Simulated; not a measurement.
SiHMe2I (C2H7ISi), relaxed as a singlet with RKS PBE-D4/def2-SVP, starting from the GFN2-xTB geometry. Force threshold 0.02 eV/Å.

In the def2 sets I takes a core potential; there is no spin–orbit coupling.

Start:

Cartesian coordinates in Å:
```
Si 0.542 -0.354 -0.213
H 1.825 -0.192 -0.889
C -0.925 0.075 -1.326
H -0.936 -0.548 -2.216
H -0.884 1.112 -1.649
H -1.870 -0.073 -0.808
C 0.473 0.552 1.446
H 1.292 0.247 2.091
H -0.455 0.341 1.972
H 0.541 1.627 1.311
I 0.395 -2.787 0.282
```

```
step  energy (eV)  largest force component (eV/Å)  SCF passes
   1  -18156.7850                           1.103          26
   2  -18156.8581                           0.249          27
   3  -18156.8652                           0.055          28
   4  -18156.8660                           0.021          28
   5  -18156.8661                           0.007          22
```

Force components are those of the run's own axes.

End:

```xyz
11

Si    0.513   -0.386   -0.193
H     1.826   -0.176   -0.896
C    -0.925    0.071   -1.318
H    -0.896   -0.513   -2.259
H    -0.875    1.150   -1.574
H    -1.894   -0.126   -0.816
C     0.473    0.552    1.439
H     1.317    0.252    2.091
H    -0.474    0.356    1.980
H     0.550    1.644    1.247
I     0.385   -2.824    0.298
```

By distances, no bond broke or formed. The bond that changes most is Si1–H2, from 1.46 to 1.50 Å (atoms count from 1).

No frequencies were taken in this run, so the end may be a saddle point.

It took 7.5 s on 4 threads of Arm Neoverse V1 on a shared host.
